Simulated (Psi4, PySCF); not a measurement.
Input for PySCF:
```python
from pyscf import gto, scf, mp

mol = gto.M(
    atom='''
C    -0.53205616   -0.86345666    0.14388559
C     0.60418263   -1.18011352   -0.35438501
C     1.05943595    0.25463779   -0.27272510
C     0.08461013    1.12149630    0.09047123
C    -1.19724398    0.37659824    0.36352611
H     1.17786828   -2.03625580   -0.63843588
H     2.10066614    0.46260954   -0.46133939
H     0.18898738    2.18084087    0.24823848
H    -2.00355871    0.58350347   -0.34606612
H    -1.57753439    0.55432895    1.37296595
''',
    basis='6-31g**',
    charge=1,
    verbose=4,
)

mf = scf.RHF(mol)
mf.kernel()

pt = mp.MP2(mf, frozen=5)
pt.kernel()
print('E(MP2) = %.10f' % pt.e_tot)
```

### Question
Convert this to an input for Psi4.

### Answer
Several could match; the one computed here: 
```
memory 2 GB

molecule {
1 1
C    -0.53205616   -0.86345666    0.14388559
C     0.60418263   -1.18011352   -0.35438501
C     1.05943595    0.25463779   -0.27272510
C     0.08461013    1.12149630    0.09047123
C    -1.19724398    0.37659824    0.36352611
H     1.17786828   -2.03625580   -0.63843588
H     2.10066614    0.46260954   -0.46133939
H     0.18898738    2.18084087    0.24823848
H    -2.00355871    0.58350347   -0.34606612
H    -1.57753439    0.55432895    1.37296595
}

set {
  basis 6-31g**
  freeze_core true
  mp2_type conv
  scf_type pk
  puream true
  d_convergence 1e-8
}

energy('mp2')
print_variables()
```

Both were run: PySCF gave -192.471991 Eh and Psi4 -192.471991 Eh, 0.000 mEh apart.
